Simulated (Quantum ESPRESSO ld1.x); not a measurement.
Species: U3+. Configuration: [Rn] 5f(up 3, down 0) (the NIST ground configuration). All-electron calculation, scalar-relativistic Kohn-Sham, LDA (Slater exchange, VWN5 correlation), spin-polarised, spherical densities, point nucleus. Program: ld1.x of Quantum ESPRESSO 7.5.

Radial electron density D(r) = 4 pi r^2 rho(r):

| r (bohr) | D(r) (e/bohr) | spin D(r) |
|---|---|---|
| 0.001519 | 37.49 | -0.0000501 |
| 0.002042 | 52.66 | -0.0000687 |
| 0.002746 | 71.49 | -0.0000905 |
| 0.003691 | 92.77 | -0.000112 |
| 0.004923 | 112.9 | -0.000130 |
| 0.006619 | 128.2 | -0.000141 |
| 0.008899 | 132.8 | -0.000151 |
| 0.01187 | 126.4 | -0.000191 |
| 0.01596 | 117.3 | -0.000340 |
| 0.02146 | 122.9 | -0.000701 |
| 0.02862 | 150.3 | -0.00132 |
| 0.03847 | 178.5 | -0.00212 |
| 0.05173 | 170.9 | -0.00221 |
| 0.06954 | 144.6 | 0.00457 |
| 0.09276 | 156.0 | 0.0419 |
| 0.1247 | 172.6 | 0.164 |
| 0.1677 | 128.2 | 0.390 |
| 0.2236 | 108.0 | 0.556 |
| 0.3007 | 124.6 | 0.392 |
| 0.4042 | 82.53 | 0.0231 |
| 0.5391 | 44.44 | 0.240 |
| 0.7249 | 36.72 | 1.40 |
| 0.9745 | 22.58 | 2.39 |
| 1.31 | 12.66 | 2.19 |
| 1.748 | 7.699 | 1.25 |
| 2.35 | 2.835 | 0.434 |
| 3.159 | 0.4728 | 0.0894 |
| 4.213 | 0.03312 | 0.0105 |
| 5.664 | 0.0007727 | 0.000463 |

D(r) has 4 maxima, at r = 0.00855, 0.0423, 0.118, 0.291 bohr, and minima at 0.0173, 0.0747, 0.210 bohr, inside which lie 1.84, 10.84, 30.21 electrons.

Time and hardware: the run behind this took 0.98 s (wall time) on one thread (processor not recorded).
